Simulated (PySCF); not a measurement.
2-pyridin-2-yl-1,3-thiazole (C₈H₆N₂S), SMILES c1cccc(-c2sccn2)n1. Heavy atoms are numbered as in [cH:1]1[cH:2][cH:3][c:4](-[c:5]2[n:6][cH:7][cH:8][s:9]2)[n:10][cH:11]1. Hydrogens are named by the atom that carries them.

Geometry: PBE0-D3(BJ)/def2-SVP. One conformer was computed; it need not be the lowest.

Computed with r2SCAN/def2-SVP in PySCF.

ESP charges are fitted to the potential on shells at 1.4 to 2.0 van der Waals radii. Atomic charges (e), one atom of each kind:

```csv
atom,ESP fit,Löwdin,IAO,Mulliken,meta-Löwdin
C1 (CH),-0.65,-0.05,-0.17,-0.06,-0.13
C2 (CH),0.38,0.00,-0.11,0.05,-0.07
C3 (CH),-0.73,-0.04,-0.17,-0.06,-0.13
C4,0.82,-0.01,0.12,0.07,0.11
C5,0.06,-0.15,-0.01,-0.08,0.01
N6,-0.35,-0.08,-0.25,-0.12,-0.23
C7 (CH),0.08,-0.03,-0.05,0.08,-0.03
C8 (CH),-0.26,-0.21,-0.33,-0.10,-0.25
S9,-0.01,0.41,0.30,0.07,0.23
N10,-0.74,-0.06,-0.25,-0.14,-0.23
C11 (CH),0.55,0.03,0.00,0.06,0.02
H on C1,0.21,0.04,0.15,0.03,0.11
H on C2,0.07,0.04,0.15,0.03,0.11
H on C3,0.23,0.03,0.15,0.03,0.11
H on C7,0.12,0.03,0.16,0.04,0.12
H on C8,0.20,0.04,0.17,0.07,0.14
H on C11,0.02,0.03,0.15,0.03,0.11
```

Computed Mayer and Wiberg (Löwdin basis) orders of the bonds:
```csv
bond,Mayer,Wiberg
C1–C2,1.39,1.46
C2–C3,1.43,1.48
C3–C4,1.35,1.39
C4–C5,1.02,1.11
C5–N6,1.71,1.73
N6–C7,1.34,1.44
C7–C8,1.51,1.64
C5–S9,1.11,1.27
C8–S9,1.17,1.34
C4–N10,1.52,1.54
C1–C11,1.35,1.45
N10–C11,1.53,1.63
```
